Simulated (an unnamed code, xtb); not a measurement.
# Relative energy of two isomers of C3H8GeS2

Structure X is `C[C@@H]1C[S][GeH2][S]1`, a singlet and structure Y is `CC(=S)[CH2][GeH2][SH]`, a singlet. Both are isolated molecules in the gas phase, relaxed with PBE0-D3(BJ)/def2-SVP; the shapes shown needn't be the lowest conformers.

X (Å):

```yaml
atoms:
  - { symbol: C, position_ang: [0.1927, 0.7043, 0.6621] }
  - { symbol: C, position_ang: [1.3442, -0.2735, 0.5187] }
  - { symbol: C, position_ang: [1.8004, -0.4912, -0.9185] }
  - { symbol: Ge, position_ang: [-0.0682, -2.7838, -0.4241] }
  - { symbol: S, position_ang: [0.5322, -1.2927, -1.9685] }
  - { symbol: S, position_ang: [0.9902, -1.8965, 1.3230] }
  - { symbol: H, position_ang: [0.4843, 1.6971, 0.2817] }
  - { symbol: H, position_ang: [-0.1027, 0.8081, 1.7150] }
  - { symbol: H, position_ang: [-0.6816, 0.3660, 0.0863] }
  - { symbol: H, position_ang: [2.2171, 0.0935, 1.0856] }
  - { symbol: H, position_ang: [2.7241, -1.0872, -0.9403] }
  - { symbol: H, position_ang: [2.0039, 0.4789, -1.4004] }
  - { symbol: H, position_ang: [0.4632, -4.2064, -0.6773] }
  - { symbol: H, position_ang: [-1.6031, -2.8095, -0.3026] }
```

Y (Å):

| atom | x (Å) | y (Å) | z (Å) |
| --- | --- | --- | --- |
| C | -1.4316 | 1.2096 | 0.1868 |
| C | -0.6486 | -0.0604 | 0.0997 |
| C | 0.8176 | 0.0984 | -0.0852 |
| Ge | 1.7135 | -0.1476 | 1.6683 |
| S | -1.3394 | -1.5318 | 0.2910 |
| S | 0.6409 | 0.9846 | 3.2621 |
| H | -1.0312 | 1.8184 | 1.0179 |
| H | -2.4976 | 1.0142 | 0.3513 |
| H | -1.2973 | 1.8032 | -0.7335 |
| H | 1.0969 | 1.0861 | -0.4817 |
| H | 1.2300 | -0.6989 | -0.7210 |
| H | 3.1270 | 0.4567 | 1.6260 |
| H | 1.7222 | -1.6449 | 2.0048 |
| H | -0.4446 | 0.1784 | 3.2171 |

Quicker runs give these differences E(Y) − E(X): GFN2-xTB +33.6 kcal/mol; HF/STO-3G +61.7 kcal/mol (at GFN2-xTB geometries); r2SCAN-D4/def2-SVP +24.5 kcal/mol (at GFN2-xTB geometries).

Task: Estimate E(Y) − E(X) at the level CCSD(T)/def2-SVP + ΔMP2/def2-TZVPP.

Result: Calculated at CCSD(T)/def2-SVP + ΔMP2/def2-TZVPP: E(Y) − E(X) = +23.5 kcal/mol, so structure X lies lower.

The same difference at several levels:

| level | geometry | E(Y) − E(X) (kcal/mol) | departure from the last row (kcal/mol) | job, with rough time for the two |
| --- | --- | --- | --- | --- |
| GFN2-xTB | GFN2-xTB | +33.6 | +10.1 | optimisation |
| HF/STO-3G | GFN2-xTB | +61.7 | +38.2 | single point, 2 s |
| r2SCAN-D4/def2-SVP | GFN2-xTB | +24.5 | +1.0 | single point, 10 s |
| PBE0-D3(BJ)/def2-SVP | PBE0-D3(BJ)/def2-SVP | +26.5 | +3.0 | optimisation, 2.5 min |
| HF/def2-SVP | PBE0-D3(BJ)/def2-SVP | +21.9 | −1.6 | part of the CCSD(T) run |
| MP2/def2-SVP | PBE0-D3(BJ)/def2-SVP | +24.1 | +0.6 | part of the CCSD(T) run |
| CCSD(T)/def2-SVP | PBE0-D3(BJ)/def2-SVP | +22.3 | −1.2 | single point |
| CCSD(T)/def2-SVP + ΔMP2/def2-TZVPP | PBE0-D3(BJ)/def2-SVP | +23.5 |  | single point, 2.7 min |

As drawn, Y has 1 C=S, 1 C–Ge, 1 S–H in place of 2 C–S, 1 Ge–S, 1 C–H. Structure X has a 5-membered ring, Y no ring.

None of the levels shown reverses the order. The largest departure from CCSD(T)/def2-SVP + ΔMP2/def2-TZVPP is that of HF/STO-3G, 38.2 kcal/mol. The last row adds to CCSD(T) the change of the MP2 difference between the two basis sets, here +1.2 kcal/mol.

With thermal terms from frequencies at re-optimised GFN2-xTB minima (ideal gas, soft modes damped towards free rotors, one conformer each, 298.15 K, 1 atm): the zero-point term adds −3.7 kcal/mol; ΔH is +20.7 and ΔG +18.1 kcal/mol.

The correlated steps freeze 22 core orbitals; the filled d shell of Ge is correlated, in a basis made for valence electrons. Mirror images aren't counted in ΔG. Programs: unnamed code, xtb 6.7.1; the last row on 2 threads of Intel(R) Xeon(R) Processor @ 2.70GHz on a shared host.
